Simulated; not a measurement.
F$_{2}$Si, triplet, at a GFN2-xTB geometry (the spin is typed, not shown lowest). Base run: CAM-B3LYP/3-21G.

Input for the program:
Input:
```yaml
crystal:
  periodic: [false, false, false]
  atoms:
    - {symbol: Si, position_ang: [-0.03269801, -0.01543688, 0.55306998]}
    - {symbol: F, position_ang: [1.10572363, -0.70625359, -0.38634522]}
    - {symbol: F, position_ang: [-1.05486006, 0.73026650, -0.47398585]}
basis:
  gaussian:
    orbitals: 3-21G.json
hamiltonian:
  xc: cam_b3lyp
magnetization: {spin_polarized: true, initial_magnetization: 2}
```
The basis file holds 3-21G in the JSON format of the Basis Set Exchange.

The base run was repeated with changes; each row names its change, and settings that it needs were set with it.

| change | ΔE vs base (kcal/mol) | <S^2> |
|---|---|---|
| base | 0.000 | 2.002 |
| charge = 2; multiplicity = 3 | 688.9 | 2.011 |
| charge = -1; multiplicity = 2; reference = restricted open-shell | -63.4 | 0.750 |
| charge = 0; multiplicity = 5 | ___ | ___ |
| charge = 0; multiplicity = 1 | -75.7 | 0.000 |
| charge = -1; multiplicity = 2 | -63.6 | 0.752 |
| charge = 1; multiplicity = 2 | 173.6 | 0.754 |
| reference = restricted open-shell | 0.498 | 2.000 |
| charge = 0; multiplicity = 7; reference = restricted open-shell | 465.5 | 12.000 |
| charge = 0; multiplicity = 7 | ___ | ___ |
| charge = 1; multiplicity = 4 | ___ | ___ |

### Question
Fill in the missing entries.

### Answer

- charge = 0; multiplicity = 5, ΔE vs base (kcal/mol): 231.1
- charge = 0; multiplicity = 5, <S^2>: 6.002
- charge = 0; multiplicity = 7, ΔE vs base (kcal/mol): 464.7
- charge = 0; multiplicity = 7, <S^2>: 12.001
- charge = 1; multiplicity = 4, ΔE vs base (kcal/mol): 325.8
- charge = 1; multiplicity = 4, <S^2>: 3.752

All states are at the same geometry, so the differences are vertical. Another spin state of an ion may lie lower. Anions depend strongly on diffuse functions, and one that lies above the neutral species isn't bound at this level. A row whose <S^2> is well above S(S+1) is a mixture of spin states.
